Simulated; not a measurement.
The numbers below are computed, except where a source is named.
All-electron atom: the nobelium ion No3+ in [Rn] 5f13. Level of theory: scalar-relativistic Kohn-Sham, r2SCAN, spin-polarised, spherical densities, finite nucleus; open shells are filled with parallel spins first (spin-orbit coupling, left out, can overturn this in heavy ions); meta-GGA in the generalised Kohn-Sham scheme; Fermi nuclear charge, rms radius 5.9 fm (estimated from 0.836 A^(1/3) + 0.57 fm) (a radial shooting solver on a logarithmic mesh with Libxc functionals).

Normalised radial functions P(r) = r R(r), r in bohr:

r,5f up
0.001361,0.0000
0.001584,0.0000
0.00183,0.0000
0.002113,0.0000
0.002441,0.0000
0.002819,0.0000
0.003281,0.0000
0.00379,0.0000
0.004377,0.0000
0.005054,0.0000
0.005884,0.0000
0.006795,0.0001
0.007848,0.0001
0.009063,0.0002
0.01047,0.0003
0.01219,0.0006
0.01407,0.0009
0.01625,0.0015
0.01877,0.0025
0.02168,0.0041
0.02524,0.0068
0.02914,0.0108
0.03366,0.0170
0.03887,0.0265
0.04489,0.0406
0.05226,0.0623
0.06036,0.0916
0.0697,0.1316
0.0805,0.1838
0.09297,0.2488
0.1082,0.3295
0.125,0.4121
0.1444,0.4912
0.1667,0.5532
0.1925,0.5812
0.2241,0.5542
0.2589,0.4596
0.2989,0.2921
0.3452,0.0590
0.3987,-0.2187
0.4642,-0.5232
0.5361,-0.7809
0.6191,-0.9711
0.715,-1.0716
0.8323,-1.0782
0.9613,-1.0062
1.11,-0.8827
1.282,-0.7330
1.481,-0.5783
1.724,-0.4260
1.991,-0.3018
2.299,-0.2014
2.655,-0.1254
3.066,-0.0721
3.57,-0.0362
4.123,-0.0168
4.761,-0.0069

5f up: eigenvalue -37.231 eV, 1 radial node at r = 0.356 bohr, <r> = 1.00 bohr, 90 % of the charge inside 1.58 bohr.

Run time: the calculation behind this needed 0.34 s (wall time) on one thread (processor not recorded).
